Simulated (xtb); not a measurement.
xtb input:

```bash
xtb mol.xyz --gfn 1 --sp --chrg -1 --uhf 0
```
mol.xyz:
```
3

Ga     1.06284164    -0.19159123    -0.35720940
Br    -0.61806743     1.64249970    -1.11577861
Br    -0.32330659    -1.47280461     1.43216408
```

Problem. What final total energy does it print?

Solution. -9.43987 Eh (GFN1-xTB).
